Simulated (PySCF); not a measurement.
C₂H₅BrSi (SMILES C=C[SiH2]Br), singlet, geometry from GFN2-xTB; B3LYP/6-31G, IEF-PCM(methanol) (PySCF).

Here is a job for PySCF.
```python
from pyscf import gto, scf, dft, solvent

mol = gto.M(
    atom='''
Si   -0.009219   -0.730574    0.739268
Br   -0.994531    0.579095   -0.767147
C     1.836429   -0.606644    0.436034
C     2.738187   -0.450255    1.392143
H    -0.411411   -0.204702    2.034906
H    -0.528927   -2.065575    0.471025
H     2.175163   -0.666071   -0.592443
H     3.795268   -0.383491    1.185929
H     2.459877   -0.379045    2.431906
''',
    basis='6-31g',
    charge=0,
    spin=0,
    verbose=4,
)

mf = dft.RKS(mol)
mf.xc = 'b3lyp'
mf = mf.PCM()
mf.with_solvent.method = 'IEF-PCM'
mf.with_solvent.eps = 32.613
mf.with_solvent.lebedev_order = 11
mf.kernel()
```

The log (banner, timings and long lists left out):

```
PySCF version 2.14.0

[INPUT] verbose = 4
[INPUT] num. atoms = 9
[INPUT] num. electrons = 66
[INPUT] charge = 0
[INPUT] spin (= nelec alpha-beta = 2S) = 0
[INPUT] symmetry False subgroup None
[INPUT] Mole.unit = angstrom
[INPUT] Symbol           X                Y                Z      unit          X                Y                Z       unit  Magmom
[...]
nuclear repulsion = 291.020601926491
number of shells = 38
number of NR pGTOs = 200
number of NR cGTOs = 68
basis = 6-31g
ecp = {}

******** <class 'pyscf.solvent._attach_solvent.PCMRKS'> ********
method = PCMRKS
initial guess = minao
damping factor = 0
level_shift factor = 0
DIIS = <class 'pyscf.scf.diis.CDIIS'>
diis_start_cycle = 1
diis_space = 8
diis_damp = 0
SCF conv_tol = 1e-09
SCF conv_tol_grad = None
SCF max_cycles = 50
direct_scf = True
direct_scf_tol = 1e-13
XC library pyscf.dft.libxc version 7.1.2
    S. Lehtola, C. Steigemann, M. J. T. Oliveira, and M. A. L. Marques,  SoftwareX 7, 1–5 (2018)
XC functionals = b3lyp
    P. J. Stephens, F. J. Devlin, C. F. Chabalowski, and M. J. Frisch,  J. Phys. Chem. 98, 11623 (1994)
radial grids:
    Treutler-Ahlrichs [JCP 102, 346 (1995); DOI:10.1063/1.469408] (M4) radial grids

becke partition: Becke, JCP 88, 2547 (1988); DOI:10.1063/1.454033
pruning grids: <function nwchem_prune>
grids dens level: 3
symmetrized grids: False
atomic radii adjust function: <function treutler_atomic_radii_adjust>
small_rho_cutoff = 0
******** <class 'pyscf.solvent.pcm.PCM'> (In testing) ********

WARN: PCM is an experimental feature. It is still in testing.
Features and APIs may be changed in the future.

lebedev_order = 11 (50 grids per sphere)
eps = 32.613
frozen = False
Set gradient conv threshold to 3.16228e-05
Initial guess from minao.
tot grids = 116880
PCM E_diel = -0.000561806224871348
Solvent Energy = -0.000561806224871348
init E= -2941.6611470475
[...]
PCM E_diel = -0.00813328488966322
Solvent Energy = -0.00813328488966322
cycle= 1 E= -2942.44157562856  delta_E= -0.78  |g|= 0.378  |ddm|= 2.73
[...]
PCM E_diel = -0.00388795300337653
Solvent Energy = -0.00388795300337653
cycle= 2 E= -2942.43931670243  delta_E= 0.00226  |g|= 0.396  |ddm|= 0.984
[...]
PCM E_diel = -0.00543416542851991
Solvent Energy = -0.00543416542851991
cycle= 3 E= -2942.480558749  delta_E= -0.0412  |g|= 0.0161  |ddm|= 0.499
[...]
PCM E_diel = -0.00553439877014483
Solvent Energy = -0.00553439877014483
cycle= 4 E= -2942.48059654985  delta_E= -3.78e-05  |g|= 0.0131  |ddm|= 0.0383
[...]
PCM E_diel = -0.00550294267686726
Solvent Energy = -0.00550294267686726
cycle= 5 E= -2942.48064117799  delta_E= -4.46e-05  |g|= 0.00327  |ddm|= 0.0162
[...]
PCM E_diel = -0.0054846683404652
Solvent Energy = -0.0054846683404652
cycle= 6 E= -2942.4806439181  delta_E= -2.74e-06  |g|= 0.000935  |ddm|= 0.00366
[...]
PCM E_diel = -0.0054892764679281
Solvent Energy = -0.0054892764679281
cycle= 7 E= -2942.48064413274  delta_E= -2.15e-07  |g|= 0.000119  |ddm|= 0.000981
[...]
PCM E_diel = -0.00548979202538995
Solvent Energy = -0.00548979202538995
cycle= 8 E= -2942.48064413716  delta_E= -4.42e-09  |g|= 9.64e-06  |ddm|= 0.000212
[...]
PCM E_diel = -0.005489730226246
Solvent Energy = -0.005489730226246
cycle= 9 E= -2942.48064413721  delta_E= -5.23e-11  |g|= 7.66e-07  |ddm|= 2.14e-05
[...]
PCM E_diel = -0.00548974626447807
Solvent Energy = -0.00548974626447807
Extra cycle  E= -2942.48064413721  delta_E= 3.64e-12  |g|= 4.35e-07  |ddm|= 2.27e-06
converged SCF energy = -2942.48064413721
```
